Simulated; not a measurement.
All-electron atom: the holmium ion Ho+ in [Kr] 4d10 4f11 5s1 5p6 6s1 5f1 (not the ground configuration). Calculated with a radial shooting solver on a logarithmic mesh with Libxc functionals: scalar-relativistic Kohn-Sham, RPBE, spin-polarised, spherical densities, point nucleus; open shells are filled with parallel spins first (spin-orbit coupling, left out, can overturn this in heavy ions).

Normalised radial functions P(r) = r R(r), r in bohr:

r	5s up	5p down	5f up
0.00202	0.0826	0.0037	0.0000
0.002827	0.1040	0.0065	0.0000
0.003924	0.1268	0.0112	0.0000
0.005491	0.1492	0.0196	0.0000
0.007623	0.1645	0.0332	0.0000
0.01067	0.1640	0.0556	0.0000
0.01481	0.1347	0.0886	0.0000
0.02072	0.0620	0.1345	0.0000
0.02877	-0.0529	0.1849	0.0001
0.04025	-0.1879	0.2208	0.0003
0.05588	-0.2639	0.2008	0.0010
0.07757	-0.1862	0.0833	0.0026
0.1085	0.0826	-0.1313	0.0066
0.1507	0.3517	-0.3063	0.0145
0.2109	0.2816	-0.2288	0.0277
0.2927	-0.2035	0.1471	0.0439
0.4096	-0.5647	0.4711	0.0568
0.5686	-0.1847	0.2670	0.0573
0.7957	0.6475	-0.3877	0.0423
1.105	1.0568	-0.8874	0.0148
1.546	0.7968	-0.8780	-0.0257
2.146	0.3349	-0.5123	-0.0815
3.002	0.0722	-0.1756	-0.1636
4.168	0.0073	-0.0327	-0.2605
5.786	0.0003	-0.0026	-0.3469
8.096	0.0000	-0.0001	-0.3840
11.24	0.0000	0.0000	-0.2370
15.73	0.0000	0.0000	-0.0835
21.83	0.0000	0.0000	-0.0120

5s up: eigenvalue -67.836 eV, 4 radial nodes at r = 0.0251, 0.0995, 0.260, 0.615 bohr, <r> = 1.26 bohr, 90 % of the charge inside 1.81 bohr. 5p down: eigenvalue -40.354 eV, 3 radial nodes at r = 0.0894, 0.262, 0.660 bohr, <r> = 1.48 bohr, 90 % of the charge inside 2.17 bohr. 5f up: eigenvalue -2.623 eV, 1 radial node at r = 1.27 bohr, <r> = 7.97 bohr, 90 % of the charge inside 11.7 bohr.

The run behind this needed 0.35 s (wall time) on one thread (processor not recorded).
